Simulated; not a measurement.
Starting geometry of a relaxation: [W(O)2F2]+ (intended: bonds W1–O2, W1–O3, W1–F4, W1–F5), bond W1-F4 stretched by 0.9 A.

```xyz
5

W      0.1671    -0.1799     0.0745
O      1.4244    -0.5523    -0.9824
O      0.6127    -0.1954     1.6985
F     -0.9472     2.2290    -0.5833
F     -1.2569    -1.3015    -0.2073
```
Charge +1, spin multiplicity 2.

Method: PBE0-D3(BJ)/def2-TZVP with def2 ECPs, unrestricted as run.

After 10 energy evaluations the energy has fallen by 83.3 kcal/mol and the intended bonds are there. Against the start: Newly counted as bonds: W1–F4 (2.73 → 1.80 Å). The end point (C2v): minimum.

Final geometry:
Bond lengths (Å): W1–O2 1.731, W1–O3 1.731, W1–F4 1.800, W1–F5 1.800; angles (°): O2–W1–O3 96.3, O2–W1–F4 110.5, O2–W1–F5 110.5, O3–W1–F4 110.5, O3–W1–F5 110.5, F4–W1–F5 116.8.

At the end point <S²> = 0.82. Spin–orbit coupling is left out, which matters for heavy atoms. The multiplicity was held at 2; other spin states were not compared, and one may lie lower. Bonds are judged by distance (1.2 times the sum of covalent radii, 1.32 for bridging hydrogen, 1.5 where pieces are held stiffly; atoms across a flat four-ring of two O, N, S or halogen bridges, and doubly bridged s-block atoms, are not joined).
